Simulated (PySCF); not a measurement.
# NMR parameters of Au(SPMe3)Me

Au(SPMe3)Me, C4H12AuPS, point group C1.

Cartesian coordinates in Å; atom numbers follow the order of the lines, from 1:
```xyz
19

Au    0.841    1.406   -1.698
S     1.036    1.657    0.730
P     0.010   -0.008    1.135
C     0.772   -1.513    0.474
C    -0.102   -0.243    2.929
C    -1.695    0.013    0.522
H     0.203   -2.406    0.772
H     1.802   -1.576    0.852
H     0.808   -1.424   -0.622
H    -0.660   -1.159    3.172
H     0.915   -0.306    3.343
H    -0.606    0.628    3.370
H    -1.662    0.105   -0.574
H    -2.205    0.896    0.932
H    -2.227   -0.904    0.815
C     0.694    1.227   -3.725
H    -0.357    1.143   -4.046
H     1.240    0.341   -4.089
H     1.129    2.118   -4.207
```

GIAO calculations in PySCF 2.14 on the PBE0-D3(BJ)/def2-SVP structure: isolated species, scalar relativity only through the core potential, equivalent atoms averaged; basis pcSseg-1 (def2-TZVP on Au).

(1) Give the isotropic shieldings (ppm) with PBE0, wB97X-D.

(2) And the chemical shifts, against references computed in the same way?

(3) Which part of the shielding of S2 depends on the functional?

Answers

(1) 
| atoms | environment | PBE0 | wB97X-D |
| --- | --- | --- | --- |
| S2 | sulfur bonded to Au, P | 676 | 683 |
| P3 | phosphorus bonded to 3 C, S | 295.8 | 291.0 |
| C4/C5/C6 | carbon bonded to P, 3 H | 159.9 | 160.0 |
| C16 | carbon bonded to Au, 3 H | 189.8 | 193.7 |
| H7/H8/H9/H10/H11/H12/H13/H14/H15 | hydrogen on a carbon bonded to P | 29.56 | 29.71 |
| H17/H18/H19 | hydrogen on a carbon bonded to Au | 31.04 | 31.31 |
| HOMO–LUMO gap (eV) | – | 6.21 | 9.60 |

(2) 
| atoms | nucleus, reference | PBE0 | wB97X-D |
| --- | --- | --- | --- |
| S2 | ³³S, CS2 | -181 | -189 |
| P3 | ³¹P, H3PO4 | 14.4 | 16.2 |
| C4/C5/C6 | ¹³C, TMS | 24.5 | 24.6 |
| C16 | ¹³C, TMS | -5.4 | -9.2 |
| H7/H8/H9/H10/H11/H12/H13/H14/H15 | ¹H, TMS | 1.71 | 1.67 |
| H17/H18/H19 | ¹H, TMS | 0.23 | 0.07 |

(3) Diamagnetic: PBE0 1060, wB97X-D 1061 ppm; paramagnetic: PBE0 -384, wB97X-D -378 ppm. The diamagnetic part, set mainly by inner electrons, hardly moves; the paramagnetic part goes with low-lying magnetically allowed excitations and carries the spread.

Au is described by an effective core potential, so it has no shielding of its own here; spin–orbit effects on the atoms bonded to it, which can be large, are absent, and the values of these neighbours are rough. Experimental scales use liquid or dissolved standards, which lie at an offset from isolated H3PO4.

Wall-clock times with 19 atoms in the input: wB97X-D/pcSseg-1 Au:def2-TZVP NMR shielding, 2.1 min; PBE0/pcSseg-1 Au:def2-TZVP NMR shielding, 2.9 min. They ran on one thread of Intel Xeon at 2.5 GHz. The times give a sense of scale, and aren't a controlled comparison. The hosts were shared, so the times are rough.
